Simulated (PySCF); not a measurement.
A PySCF script (with the pyscf-properties extension) for the NMR shieldings of SMILES C[C@@H]([SiH3])[Ge@@H]([CH3])[CH2][SiH3], C$_{4}$H$_{16}$GeSi$_{2}$, on a GFN2-xTB geometry:

```python
import basis_set_exchange as bse
import numpy as np
from pyscf import gto, dft
from pyscf.prop import nmr

atoms = """
C    -2.117276    1.323348   -0.676888
C    -1.105559    0.634344    0.234477
Si   -1.970316   -0.318683    1.632395
Ge    0.103464   -0.553921   -0.821094
C     1.021074    0.448172   -2.265623
C     1.439180   -1.478496    0.320188
Si    2.527780   -0.302654    1.329483
H    -1.616126    1.913664   -1.444345
H    -2.743451    0.585512   -1.177210
H    -2.767374    1.989506   -0.109834
H    -0.470073    1.400692    0.688649
H    -2.873772    0.601410    2.332005
H    -0.979915   -0.838105    2.579128
H    -2.749793   -1.424743    1.068845
H    -0.752996   -1.628745   -1.494136
H     0.313969    0.824774   -2.999377
H     1.729144   -0.192934   -2.783436
H     1.568176    1.293352   -1.856373
H     0.915259   -2.158106    0.990337
H     2.066832   -2.094336   -0.323524
H     1.703829    0.495040    2.242645
H     3.489622   -1.088438    2.109843
H     3.263568    0.596331    0.433922
"""
names = dict.fromkeys(["C", "Si", "Ge", "H"], "pcSseg-1")
basis = {el: gto.basis.parse(bse.get_basis(n, elements=[el], fmt="nwchem")) for el, n in names.items()}
mol = gto.M(atom=atoms, basis=basis, charge=0, verbose=0)
mf = dft.RKS(mol, xc="PBE0")
mf.grids.level = 2
mf.grids.alignment = dft.numint.BLKSIZE   # the property module wants whole blocks of grid points
mf.conv_tol = 1e-9
mf.kernel()

calc = nmr.RKS(mf)   # GIAO
C = mf.mo_coeff
Co = C[:, mf.mo_occ > 0]
resp = mf.gen_response(singlet=True, hermi=2)
def vind(x):   # induced exchange potential for any number of trial vectors
    d = np.einsum("pi,xij,qj->xpq", C, 2 * x.reshape(-1, C.shape[1], Co.shape[1]), Co, optimize=True)
    return np.einsum("xpq,pi,qj->xij", resp(d - d.transpose(0, 2, 1)), C, Co, optimize=True).ravel()
mo1, _ = nmr.rhf.solve_mo1(calc, with_cphf=vind)
sigma = calc.kernel(mo1)
for i, s in enumerate(sigma):   # ppm
    w = np.linalg.eigvalsh((s + s.T) / 2)
    print("%2d %-2s iso %8.1f  s11 %8.1f  s22 %8.1f  s33 %8.1f" % (i, mol.atom_pure_symbol(i), w.mean(), *w))
```

Question: Give the expected output.

Answer: 
```
 0 C  iso    171.7  s11    160.2  s22    166.2  s33    188.7
 1 C  iso    183.5  s11    176.5  s22    183.2  s33    190.8
 2 Si iso    414.9  s11    376.3  s22    395.3  s33    473.2
 3 Ge iso   1368.1  s11   1285.1  s22   1372.0  s33   1447.1
 4 C  iso    191.8  s11    186.3  s22    193.9  s33    195.4
 5 C  iso    195.2  s11    182.8  s22    199.8  s33    202.9
 6 Si iso    427.2  s11    403.5  s22    409.5  s33    468.6
 7 H  iso     30.2  s11     23.6  s22     29.9  s33     37.1
 8 H  iso     30.7  s11     26.5  s22     28.3  s33     37.3
 9 H  iso     30.3  s11     24.7  s22     27.5  s33     38.5
10 H  iso     31.2  s11     26.4  s22     30.1  s33     37.2
11 H  iso     27.8  s11     24.1  s22     25.1  s33     34.1
12 H  iso     27.7  s11     23.0  s22     27.8  s33     32.5
13 H  iso     28.0  s11     24.4  s22     26.3  s33     33.2
14 H  iso     27.3  s11     21.6  s22     22.0  s33     38.2
15 H  iso     31.2  s11     25.2  s22     28.9  s33     39.4
16 H  iso     31.6  s11     26.1  s22     28.5  s33     40.2
17 H  iso     31.5  s11     26.4  s22     29.2  s33     38.8
18 H  iso     31.6  s11     26.0  s22     29.3  s33     39.6
19 H  iso     31.8  s11     26.0  s22     28.7  s33     40.8
20 H  iso     27.8  s11     23.4  s22     28.1  s33     32.0
21 H  iso     27.6  s11     23.7  s22     24.7  s33     34.4
22 H  iso     27.8  s11     23.6  s22     27.2  s33     32.8
```

These numbers come from an equivalent density-fitted implementation of the same equations, which agrees with the script to about 0.01 ppm for H and up to a few tenths of a ppm for heavy atoms, so last digits may differ.

Relativistic effects, spin–orbit coupling among them, are left out; they matter for Ge and for the light atoms bonded to it.

Size and cost of the density-fitted run: 237 basis functions, 68 s wall time on 1 thread of an Arm Neoverse V1, shared host; peak memory 1.2 GiB.
